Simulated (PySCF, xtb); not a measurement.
B(Cl)(OH)2(NH3) (BClH₅NO₂), SMILES N.OB(O)Cl (of its parts, which are bonded in the computed structure), neutral, multiplicity 1. Other conformers were not sampled.

Harmonic wavenumbers (cm⁻¹) from xtb with GFN2-xTB at its own minimum, in rising order: 65, 139, 190, 217, 267, 308, 341, 361, 491, 512, 585, 614, 871, 916, 1122, 1152, 1165, 1486, 1501, 3422, 3460, 3463, 3642, 3647.

**Question.** What does PBE-D3(BJ)/def2-SVP (PySCF) give at its own minimum? (Estimate from the structure and the level; the computed values follow.)

**Answer.** 101, 209, 250, 284, 324, 344, 365, 450, 527, 626, 788, 812, 931, 1044, 1121, 1228, 1278, 1536, 1555, 3367, 3496, 3512, 3765, 3775. Paired by order, the mean absolute difference is 78 cm⁻¹ and the zero-point energies are 42.8 and 45.3 kcal/mol.
